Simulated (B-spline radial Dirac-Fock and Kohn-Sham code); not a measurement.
## Ionisation of each subshell: U³⁵⁺

System: uranium as U³⁵⁺, [Kr] 4d10 4f11; nuclear rms radius 5.8571 fm (A = 238).

These are calculated numbers from a radial atomic solver; the model is multi-electron Dirac-Fock with separately optimised hole states, Breit and Lamb-shift corrections added in first order. Electron correlation is not included. Energies are counted from the vacuum level.

All terms are in eV, carry their sign (relaxation lowers the binding energy) and add up to the binding energy; ⟨r⟩ is the mean radius of the orbital in the initial state.

```csv
subshell,−ε (Koopmans),relaxation,Gaunt,retardation,self-energy,vacuum polarisation,binding energy,⟨r⟩ (bohr)
K,117640.1,-84.16,-530.38,51.08,-341.39,85.17,116820.4,0.014
L1,23118.9,-43.30,-65.00,5.06,-55.88,13.43,22973.3,0.057
L2,22312.6,-48.91,-109.50,10.53,-4.95,1.58,22161.4,0.046
L3,18478.0,-43.06,-69.69,16.55,-5.20,-0.38,18376.2,0.056
M1,6776.9,-18.27,-13.47,1.09,-13.25,3.16,6736.1,0.147
M2,6412.0,-19.69,-22.36,1.81,-1.56,0.42,6370.7,0.138
M3,5514.7,-16.84,-13.95,3.45,-1.44,-0.11,5485.8,0.156
M4,4941.5,-20.06,-10.39,1.06,0.76,-0.13,4912.7,0.135
M5,4760.5,-19.10,-7.49,1.15,0.30,-0.12,4735.2,0.140
N1,2566.8,-3.85,-3.73,0.35,-3.72,0.89,2556.7,0.314
N2,2400.7,-4.03,-5.97,0.51,-0.43,0.12,2390.9,0.312
N3,2151.7,-3.09,-3.61,0.96,-0.40,-0.03,2145.5,0.343
N4,1885.9,-3.40,-2.38,0.26,0.19,-0.03,1880.5,0.337
N5,1838.5,-3.10,-1.64,0.29,0.07,-0.03,1834.0,0.346
"N6,7",1493.6,-3.73,-0.42,0.04,0.13,-0.02,1489.6,0.330
```

For the deepest level, K (1s), the Breit terms make up -0.410 % of the binding energy, QED -0.219 % and orbital relaxation -0.072 %.

Spin-orbit splittings: 2p 3785.2 eV, 3p 884.9 eV, 3d 177.5 eV, 4p 245.4 eV, 4d 46.51 eV.

Going to the tabulated ground configuration of the next ion removes an electron from N6,7 (4f), computed at 1489.6 eV. NIST lists 1440 ± 70 eV as the ionisation energy of this species (theoretical), -49.60 eV from the computed value, within the stated uncertainty.
